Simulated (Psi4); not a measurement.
Conformational energy of C4H8Si, SMILES C#C[SiH2]CC, singlet. Scanned: dihedral C2–Si3–C4–C5; all other coordinates were relaxed at GFN2-xTB. Points at φ and −φ are mirror images. Heavy atoms are numbered in the order of the SMILES C#C[SiH2]CC, hydrogens after them in the order of the atoms that carry them; the mirror image has the same energies with the sign of each dihedral reversed.

Computed with: PBE/def2-TZVP // GFN2-xTB (Psi4); PBE-D3(BJ)/def2-TZVP // GFN2-xTB (Psi4); wB97X-D/def2-TZVP // GFN2-xTB (Psi4); MP2/cc-pVTZ = DF-MP2 (frozen core)/cc-pVTZ // GFN2-xTB in Psi4.

Energies relative to the lowest point of each profile, in kJ/mol; the last columns give the difference from MP2:

```tsv
φ / °	PBE/def2-TZVP	PBE-D3(BJ)/def2-TZVP	wB97X-D/def2-TZVP	MP2/cc-pVTZ	PBE/def2-TZVP − MP2/cc-pVTZ	PBE-D3(BJ)/def2-TZVP − MP2/cc-pVTZ	wB97X-D/def2-TZVP − MP2/cc-pVTZ
-160	2.28	3.10	3.18	3.95	-1.68	-0.86	-0.77
-140	5.53	6.35	6.69	7.66	-2.13	-1.32	-0.97
-120	7.17	7.93	8.20	9.40	-2.24	-1.48	-1.21
-100	5.35	5.96	6.14	7.06	-1.72	-1.10	-0.93
-80	1.76	2.10	2.19	2.57	-0.81	-0.46	-0.38
-60	0.00	0.00	0.00	0.00	0.00	0.00	0.00
-40	1.98	1.73	1.94	1.77	0.21	-0.05	0.17
-20	6.03	5.66	5.92	5.97	0.06	-0.31	-0.05
0	8.11	7.69	7.87	8.13	-0.02	-0.44	-0.26
20	6.03	5.66	5.92	5.97	0.06	-0.31	-0.05
40	1.98	1.73	1.94	1.77	0.21	-0.05	0.17
60	0.00	0.00	0.00	0.00	0.00	0.00	0.00
80	1.76	2.10	2.19	2.57	-0.81	-0.46	-0.38
100	5.35	5.96	6.14	7.06	-1.72	-1.10	-0.93
120	7.17	7.93	8.20	9.40	-2.24	-1.48	-1.21
140	5.53	6.35	6.69	7.66	-2.13	-1.32	-0.97
160	2.28	3.10	3.18	3.95	-1.68	-0.86	-0.77
180	0.71	1.52	1.63	2.12	-1.41	-0.60	-0.49
```

PBE/def2-TZVP is furthest from MP2/cc-pVTZ at -120 (-2.24 kJ/mol, below); its mean absolute difference over the points is 1.06 kJ/mol.

PBE-D3(BJ)/def2-TZVP is furthest from MP2/cc-pVTZ at -120 (-1.48 kJ/mol, below); its mean absolute difference over the points is 0.68 kJ/mol.

wB97X-D/def2-TZVP is furthest from MP2/cc-pVTZ at -120 (-1.21 kJ/mol, below); its mean absolute difference over the points is 0.54 kJ/mol.
